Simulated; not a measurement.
`C[C](=S)[ZnH]` + `N=CO` → `O/C=[N]/[ZnH]` + `CC=S` at 600 K and 1 bar (ligand exchange at a Zn–C bond).

Gas-phase electronic energies from the program, PBE0-D4/def2-TZVP geometries. CBS: MP2 limit from def2 TZ/QZ plus the TZ coupled-cluster correction, frozen cores. This one scheme is used for every species. Scalar relativity is left out up to krypton. Each species was taken in one conformer, which may not be the lowest.

```tsv
species	CCSD(T)/CBS energy (Eh)	H − E (kJ/mol)	S (J/(mol·K))
`C[C](=S)[ZnH]`	-2254.62441	180.9	403.7
`N=CO`	-169.71775	152.4	293.9
`O/C=[N]/[ZnH]`	-1948.09320	154.8	372.2
`CC=S`	-476.26007	176.5	323.6
```

H − E and S are ideal-gas, rigid-rotor, harmonic terms from PBE0-D4/def2-TZVP, for one conformer and one mirror image of each species. 1 Eh = 2625.50 kJ/mol, R = 8.31446 J/(mol·K).

Question: By hand: ΔE, ΔH, ΔS and ΔG.

Answer: ΔE = (-1948.09320) + (-476.26007) − (-2254.62441) − (-169.71775) = -0.01111 Eh = -29.2 kJ/mol. Δ(H − E) = 154.8 + 176.5 − 180.9 − 152.4 = -2.0, so ΔH = -31.2 kJ/mol. ΔS = 372.2 + 323.6 − 403.7 − 293.9 = -1.8 J/(mol·K). ΔG = -31.2 − 600 × (-1.8)/1000 = -30.1 kJ/mol.

Question: By hand: the equilibrium constant, and the temperature at which ΔG would vanish if ΔH and ΔS stayed fixed.

Answer: log₁₀ K = −ΔG/(RT ln 10) = 2.6. ΔG = 0 at ΔH/ΔS = 17333 K, far beyond where these terms or the molecules hold.

The number of gas molecules stays the same, so ΔS is small and ΔH decides. A doubt of 5 kJ/mol in ΔE shifts log₁₀ K by 0.4 here. Other conformers and mirror images would add mixing entropy, several J/(mol·K) or more a flexible species. These are equilibria of isolated gas molecules and say nothing of rates. Largest T1 diagnostic: 0.019 (customary marks: 0.02 for closed shells, 0.045 for open ones).

Wall-clock times of runs on species here (6 to 8 atoms): PBE0-D4/def2-TZVP relaxation (4 runs), 6 to 31 s each; PBE0-D4/def2-TZVP vibrational analysis (4 runs), 23 s to 1.7 min each. They ran on 2 to 4 threads of various Arm Neoverse and Intel Xeon processors. The hosts were shared, so the times are rough. The program was a development build.
